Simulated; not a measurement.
`OB(O)c1ccsc1` + `CC(C)[TeH]` → `CC(C)[Te]B(O)O` + thiophene  (ligand exchange at a B–C bond)

Computed with an electronic-structure code on PBE0-D4/def2-TZVP structures; ΔE is electronic, products minus reactants. CCSD(T)/CBS is the MP2 limit (def2-TZVPP, def2-QZVPP) plus CCSD(T) − MP2 in def2-TZVPP, frozen cores. Elements past krypton have def2 core potentials. For Te outer-core shells are correlated without core-valence functions, which leaves a few kJ/mol of doubt a bond. Each species was taken in one conformer, which may not be the lowest.

```
         species  MP2/def2-QZVPP energy (Eh)
  `OB(O)c1ccsc1`                  -728.08558
    `CC(C)[TeH]`                  -386.50556
`CC(C)[Te]B(O)O`                  -562.33445
       `c1ccsc1`                  -552.26550
```

Question: Work out ΔE.

Answer: ΔE = (-562.33445) + (-552.26550) − (-728.08558) − (-386.50556) = -0.00881 Eh = -0.24 eV. CCSD(T)/CBS gives -0.19 eV.

Largest T1 diagnostic among the species: 0.013.

In def2-TZVPP, CCSD(T) changes the Hartree–Fock value by −0.08 eV (the triples alone add −0.02 eV) and MP2 changes it by −0.14 eV.

Wall-clock times of runs on species here: PBE0-D4/def2-TZVP vibrational analysis (3 runs), 1.9 to 3 min each. They ran on 3 to 4 threads of AMD EPYC 7R43 or Arm Neoverse V1 (where recorded), plus one NVIDIA H100 GPU for one of the runs. Some shared hosts and GPUs; development build.
